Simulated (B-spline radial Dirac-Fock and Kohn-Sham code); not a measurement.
ΔSCF core binding energies without Breit or QED terms, calculated with a radial finite-basis atomic code.

A sound run for einsteinium as Es²⁺, 1s2 2s2 2p6 3s2 3p6 3d10 4s2 4p6 4d10 4f14 5s2 5p6 5d10 5f11 6s2 6p6: The ground state converged in 11 iterations, with total energy -33952.15430 Ha, virial ratio 1.78306 and highest orbital energy -25.02 eV. ΔSCF binding energies: K (1s) 139368.5 eV, L3 (2p3/2) 20477.3 eV, M5 (3d5/2) 4398.1 eV.

A second run, with one unsound setting: The ground state converged in 15 iterations, with total energy -405.93434 Ha, virial ratio 32.60551 and highest orbital energy -3.20 eV. ΔSCF binding energies: K (1s) 21.11 eV, L3 (2p3/2) 20.50 eV, M5 (3d5/2) 19.28 eV.

```
iter   energy (Ha)        error
   1     -262.74974904  3.61e-01
   2     -104.24898061  2.43e+00
   3     -392.78051985  2.23e-01
   4     -402.27606456  1.43e-01
   5     -400.82353897  1.86e-01
   6     -404.70830996  7.79e-02
   7     -404.70225949  7.75e-02
   8     -405.86173669  1.63e-02
   9     -405.92843005  4.74e-03
  15     -405.93433521  5.04e-07
```

Task: Which fault fits the second run best?
A. too few iterations
B. functional not served
C. nuclear radius in wrong units
D. overfilled shell

Result: C. The input had radius_factor = 100000.0: radius_factor inflates the nucleus far beyond its size, which weakens the binding of the inner electrons.
